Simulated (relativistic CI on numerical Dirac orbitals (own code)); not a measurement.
Computed by Dirac-Coulomb-Breit CI, KLI orbitals optimised for each configuration, model QED, unscaled Slater integrals (own radial code, finite nucleus).

The strongest absorption lines from the ground level of an ion, among the configurations computed and to levels below about 1510 eV (vacuum wavelength in Å, gf): 12.911 (0.17), 13.064 (0.0013), 22.885 (3.5), 25.955 (1.5).

Q: Which ion is it?
A. Lv LIII
B. Cn XLIX
C. Hs XLV
D. Lv LI

A: A. Lv LIII has 64 electrons and the ground level 4f14.5s2.5p2 3P_0; the strongest line goes to 4f14.5s2.5p.5d 3D°_1. The pattern of lines fixes the number of electrons, and along that sequence the line energies rise steadily with the charge (about as its square where n changes within one kind of shell, about linearly where n is kept but much faster in heavy ions where fine structure, which grows about as Z⁴, sets the gap, and irregularly where shells cross), which fixes Z. Configurations outside the model, such as inner-shell arrays, can give stronger lines. At this charge energies of transitions that change n are usually good to better than 1 %, and those within a shell (Δn = 0) to a few per cent.

LS names give the leading component of a level, which can be under half, so a name can repeat, a term be missing and a line seem to break the LS rules.

The run behind this took 2 s of wall time on one thread (processor not recorded).
